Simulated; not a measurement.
Relaxation of a periodic cell of 21 atoms, H₁₄SO₆ (contents 6 H2O + 1 SH2, density as packed 0.98 g/cm³ with natural masses), to a largest force component of 0.3 eV/Å in at most 15 steps.

Computed with DFT LDA, scalar-relativistic, plane waves, PAW. Settings: cutoff 420 eV, k mesh 1x1x1, fermi-dirac smearing 0.05 eV, no spin polarisation.

```xyz
21
Lattice="6.2145 0.0000 0.0000 0.0000 6.2145 0.0000 0.0000 0.0000 6.2145" Properties=species:S:1:pos:R:3
O 4.372 5.526 5.835
H 5.237 5.811 6.166
H 4.140 6.198 5.177
O 4.928 2.827 1.079
H 4.359 2.668 1.846
H 5.205 1.940 0.804
O 5.798 3.644 3.565
H 6.510 4.296 3.645
H 5.293 3.747 4.385
O 3.028 5.542 2.909
H 2.503 5.050 2.261
H 2.380 6.113 3.350
O 1.910 0.263 5.489
H 1.363 0.440 4.710
H 2.414 -0.527 5.247
O 3.149 2.608 4.556
H 2.830 3.042 5.362
H 3.617 3.311 4.081
S 1.890 2.383 1.987
H 1.906 3.271 0.984
H 1.982 1.332 1.162
```

Task: Where does it end, and by what steps?

Result: It did not converge within its limit. Limits of this set-up: coarse k mesh. After 14 steps the energy has fallen by 3.818 eV; S19 moved furthest, 1.54 Å.

```csv
step,energy less start (eV),largest force component (eV/Å),accepted
0,0.0000,0.881,yes
1,-0.6225,1.591,yes
2,-0.9848,1.678,yes
3,-1.3596,1.162,yes
4,-1.7370,0.993,yes
5,-2.0638,1.605,yes
6,-2.3658,1.304,yes
7,-2.6456,1.157,yes
8,-2.9086,1.069,yes
9,-3.1907,0.800,yes
10,-3.4094,0.534,yes
11,-3.5167,0.536,yes
12,-3.6075,0.723,yes
13,-3.7152,0.312,yes
14,-3.8176,0.415,yes
```

```xyz
21
Lattice="6.2145 0.0000 0.0000 0.0000 6.2145 0.0000 0.0000 0.0000 6.2145" Properties=species:S:1:pos:R:3
O 4.529 5.288 5.380
H 4.749 4.640 6.155
H 4.999 6.128 5.539
O 4.761 3.528 0.978
H 4.981 3.885 1.957
H 5.464 2.814 0.906
O 5.594 4.201 3.205
H 6.559 4.437 3.113
H 5.204 4.654 4.009
O 1.965 4.868 3.012
H 2.342 5.131 2.151
H 1.949 5.703 3.583
O 2.073 0.266 5.188
H 2.526 1.176 5.150
H 2.857 -0.335 5.334
O 3.405 2.452 5.209
H 3.782 2.868 6.039
H 3.360 3.145 4.525
S 0.776 1.433 1.509
H 1.657 2.453 1.297
H 1.281 0.753 0.364
```

Time of the run: 16 s on 1 thread of Arm Neoverse V2, with other jobs on the host, peak memory 0.3 GiB.
